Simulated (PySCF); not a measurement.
Cost against size for one kind of job: GIAO PBE0/pcSseg-1 NMR shielding, non-relativistic, gas phase (PySCF); work: shieldings, charges and field gradients. Hardware: an Arm Neoverse N1 with one thread, on a shared host. Times come from a shared host and carry two figures at best.

```
                   species (SMILES)  atoms  electrons  basis functions  SCF cycles  wall time
                       CC(C)[AsH]BP     17         82              188          12       53 s
[CH3][Ga-]([CH3])([CH3])[P+](F)(F)F     17        100              212          11          ?
        C=C(C)[C@H](Br)[SiH2][SiH3]     18         98              212          12          ?
             C=CC[Si@@H](C)[SiH2]Br     18         98              212          11       73 s
         C=CC[C@@H]([SiH3])[SiH2]Br     18         98              212          12       75 s
      C=C(C)[SiH2][Se][SiH2]O[SiH3]     20        114              241          12    1.8 min
```

Task: Estimate the withheld figures.

Result: `[CH3][Ga-]([CH3])([CH3])[P+](F)(F)F`: 76 s; `C=C(C)[C@H](Br)[SiH2][SiH3]`: 80 s.

Task: Which species took longest, and how many times the shortest run?

Result: `C=C(C)[SiH2][Se][SiH2]O[SiH3]`, at 1.8 min: about 2 times the shortest (53 s).
